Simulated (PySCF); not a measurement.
Order these species by their calculated properties.

Species are written as SMILES; each is one conformer at its optimised geometry, gas phase, non-relativistic unless stated; the electronic structure was computed with PySCF and density fitting.

The conformers computed, where there is a choice (atom-mapped SMILES and torsion angles):
- `[CH3:1][C:2]([CH3:3])([CH3:4])[C:5](=[O:6])[F:7]`: C1–C2–C5–O6 0°
- `[F:1][P:2]([F:3])[P:4]([C:5]([F:6])([F:7])[F:8])[C:9]([F:10])([F:11])[F:12]`: F1–P2–P4–C5 166°, P2–P4–C5–F6 137°, P2–P4–C9–F10 -178°
- `[O:1]=[CH:2][c:3]1[cH:4][cH:5][cH:6][cH:7][c:8]1[SH:9]`: O1–C2–C3–C4 180°, H–S9–C8–C7 180°
- `[CH2:1]=[C:2]([CH2:3][CH2:4][CH2:5][CH3:6])/[N:7]=[CH:8]/[CH3:9]`: C1–C2–C3–C4 109°, C2–C3–C4–C5 175°, C3–C4–C5–C6 -179°, C1–C2–N7–C8 52°
- `[CH2:1]=[C:2]1[CH2:3][C@H:4]1[CH2:5][NH:6][CH2:7][CH2:8][CH3:9]`: C3–C4–C5–N6 -86°, C4–C5–N6–C7 178°, C5–N6–C7–C8 -178°, N6–C7–C8–C9 -175°
- `[CH3:1][NH:2][Si@H:3]([NH:4][SiH3:5])[C:6]1([F:7])[CH2:8][CH2:9]1`: C1–N2–Si3–N4 -61°, N2–Si3–N4–Si5 -170°, N2–Si3–C6–F7 -179°
- `[OH:1][SiH2:2]/[CH:3]=[CH:4]/[CH2:5][F:6]`: O1–Si2–C3–C4 9°, C3–C4–C5–F6 1°, H–O1–Si2–C3 60°

The conformers of `C=C(CF)[SiH2]N(C)[SiH2]N` aren't listed.

Task: Rank by smallest rotational constant, highest first (GFN2-xTB).
A. `C(F)(P(P(F)F)C(F)(F)F)(F)F`
B. `O=Cc1ccccc1S`
C. `CC(C)(C)C(=O)F`
D. `C#CC(F)F`

Result: D (3.036 GHz), C (1.992 GHz), B (0.829 GHz), A (0.486 GHz).

Task: By how much do the two ends of that ranking differ?

Result: By 2.550 GHz, between `C#CC(F)F` and `FP(F)P(C(F)(F)F)C(F)(F)F`.

Task: Rank by dipole moment, highest first (PBE0/pcSseg-1 at GFN2-xTB geometries).
A. `O=Cc1ccccc1S`
B. `C=C1C[C@H]1CNCCC`
C. `CN[Si@H](N[SiH3])C1(F)CC1`
D. `Cc1ccncc1`
E. `C#CC(F)F`
F. `FC(F)(P(C(F)(F)F)P(F)F)F`
G. `C=C(CCCC)/N=C/C`

Result: A (3.30 D), C (3.02 D), D (2.75 D), E (2.26 D), G (1.35 D), B (0.92 D), F (0.20 D).

Task: Rank by HOMO energy, highest first (PBE0/pcSseg-1 at GFN2-xTB geometries).
A. `O=CC1=CC=CC=C1S`
B. `C(/C=C/[SiH2]O)F`
C. `C=C(CF)[SiH2]N(C)[SiH2]N`
D. `n1ccc(cc1)C`
E. `C#CC(F)F`
F. `C=C(/N=C/C)CCCC`

Result: F (-6.48 eV), A (-6.61 eV), C (-6.72 eV), D (-7.27 eV), B (-7.80 eV), E (-8.97 eV).

Task: Rank by HOMO–LUMO gap, lowest first (PBE0/pcSseg-1 at GFN2-xTB geometries).
A. `C#CC(F)F`
B. `Cc1ccncc1`
C. `O=Cc1ccccc1S`
D. `FP(F)P(C(F)(F)F)C(F)(F)F`
E. `C=C(CF)[SiH2]N(C)[SiH2]N`

Result: C (4.44 eV), E (6.24 eV), D (6.47 eV), B (6.67 eV), A (8.87 eV).

Task: Give the two extremes of that set in kcal/mol.

Result: `O=Cc1ccccc1S`: 102 kcal/mol; `C#CC(F)F`: 204 kcal/mol.

Time and hardware: 10 timed runs behind this (PBE0/pcSseg-1 NMR shielding; inputs of 7 to 24 atoms) needed 7.6 s to 2.1 min of wall time each (median 54 s), on one thread of various AMD EPYC, Arm Neoverse and Intel Xeon processors (where recorded). Some hosts were shared, so the times are rough.
